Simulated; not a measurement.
Consider the cleavage of the B–Si bond: `O[SiH2][BH][ZnH]` + HCl → `Cl[BH][ZnH]` + `O[SiH3]`.

Calculated with an electronic-structure code (gas phase, PBE0-D4/def2-TZVP geometries, no zero-point term in ΔE). CCSD(T)/CBS adds triple-zeta CCSD(T) − MP2 to the extrapolated MP2 energy (def2 sets, frozen cores). This one scheme is used for every species. Functionals use def2-TZVPP. B3LYP here is the variant with VWN-RPA as its local correlation; programs differ in this. Scalar relativity is left out up to krypton. Each species was taken in one conformer, which may not be the lowest.

`O[SiH2][BH][ZnH]`:

```xyz
9

O    -0.188    1.322   -1.125
Si   -0.726   -0.220   -0.826
B     0.164   -0.907    0.818
Zn    1.524    0.252    1.873
H    -0.541    1.772   -1.894
H    -2.215   -0.222   -0.661
H    -0.428   -1.104   -1.998
H    -0.132   -2.020    1.156
H     2.543    1.128    2.657
```

HCl:

Cartesian coordinates in Å:
```
Cl 0.178 0.612 -0.045
H -0.178 -0.612 0.045
```

`Cl[BH][ZnH]`:

```xyz
5

Cl   -0.075    2.110   -0.622
B     0.596    0.570   -0.120
Zn   -0.675   -1.036    0.249
H     1.790    0.582   -0.029
H    -1.636   -2.227    0.521
```

`O[SiH3]`:

Z-matrix (Å, degrees):
```
Si
O 1 1.648
H 1 1.489 2 111.7
H 1 1.489 2 111.7 3 120.9
H 1 1.481 2 105.9 3 -119.6
H 2 0.957 1 117.9 3 -60.5
```

```json
{"level": "PBE-D4", "ΔE (kJ/mol)": "-99.0", "difference from CCSD(T)/CBS": "5.1"}
{"level": "r2SCAN-D4", "ΔE (kJ/mol)": "-104.7", "difference from CCSD(T)/CBS": "-0.6"}
{"level": "PBE0-D4", "ΔE (kJ/mol)": "-99.8", "difference from CCSD(T)/CBS": "4.3"}
{"level": "B3LYP-D4", "ΔE (kJ/mol)": "-104.5", "difference from CCSD(T)/CBS": "-0.4"}
{"level": "ωB97X-V", "ΔE (kJ/mol)": "-104.1", "difference from CCSD(T)/CBS": "0.0"}
{"level": "ωB97M-V", "ΔE (kJ/mol)": "-107.6", "difference from CCSD(T)/CBS": "-3.5"}
{"level": "B2PLYP", "ΔE (kJ/mol)": "-110.8", "difference from CCSD(T)/CBS": "-6.7"}
{"level": "PBE", "ΔE (kJ/mol)": "-101.9", "difference from CCSD(T)/CBS": "2.2"}
{"level": "r2SCAN", "ΔE (kJ/mol)": "-105.6", "difference from CCSD(T)/CBS": "-1.5"}
{"level": "PBE0", "ΔE (kJ/mol)": "-102.5", "difference from CCSD(T)/CBS": "1.6"}
{"level": "B3LYP", "ΔE (kJ/mol)": "-109.1", "difference from CCSD(T)/CBS": "-5.0"}
{"level": "HF/def2-TZVPP", "ΔE (kJ/mol)": "-113.2", "difference from CCSD(T)/CBS": "-9.1"}
{"level": "MP2/def2-TZVPP", "ΔE (kJ/mol)": "-112.5", "difference from CCSD(T)/CBS": "-8.4"}
{"level": "SCS-MP2/def2-TZVPP", "ΔE (kJ/mol)": "-112.2", "difference from CCSD(T)/CBS": "-8.1"}
{"level": "CCSD/def2-TZVPP", "ΔE (kJ/mol)": "-102.7", "difference from CCSD(T)/CBS": "1.4"}
{"level": "CCSD(T)/def2-TZVPP", "ΔE (kJ/mol)": "-103.6", "difference from CCSD(T)/CBS": "0.5"}
{"level": "HF/def2-QZVPP", "ΔE (kJ/mol)": "-113.7", "difference from CCSD(T)/CBS": "-9.6"}
{"level": "MP2/def2-QZVPP", "ΔE (kJ/mol)": "-113.0", "difference from CCSD(T)/CBS": "-8.9"}
{"level": "SCS-MP2/def2-QZVPP", "ΔE (kJ/mol)": "-112.6", "difference from CCSD(T)/CBS": "-8.5"}
{"level": "HF/CBS(def2)", "ΔE (kJ/mol)": "-113.8", "difference from CCSD(T)/CBS": "-9.7"}
{"level": "MP2/CBS(def2)", "ΔE (kJ/mol)": "-113.0", "difference from CCSD(T)/CBS": "-8.9"}
{"level": "CCSD/CBS(def2)", "ΔE (kJ/mol)": "-103.2", "difference from CCSD(T)/CBS": "0.9"}
{"level": "CCSD(T)/CBS", "ΔE (kJ/mol)": "-104.1", "difference from CCSD(T)/CBS": "0"}
```

Largest T1 diagnostic among the species: 0.015.

The D4 term adds +4.6 kJ/mol with B3LYP and +2.7 kJ/mol with PBE0; it sums over pairs of atoms, weighted by their polarisabilities, and B3LYP, whose exchange is more repulsive, gets the larger term.

Wall times of runs on species here (2 to 9 atoms): CCSD(T)/def2-QZVPP single point, 0.95 s on 2 threads; PBE0-D4/def2-TZVPP single point (4 runs), 0.2 to 2.5 s each on 2 to 4 threads; CCSD(T)/def2-TZVPP single point (2 runs), 0.25 to 5.5 s each on 2 threads; MP2/def2-QZVPP single point, 4.3 s on 2 threads; wB97M-V/def2-TZVPP single point (4 runs), 0.8 to 9.5 s each on 2 to 4 threads; PBE0-D4/def2-TZVP vibrational analysis (3 runs), 1.5 to 56 s each on 2 threads. They ran on Arm Neoverse V1 or Arm Neoverse V2 (where recorded). Some hosts were shared, and the program was a development build.
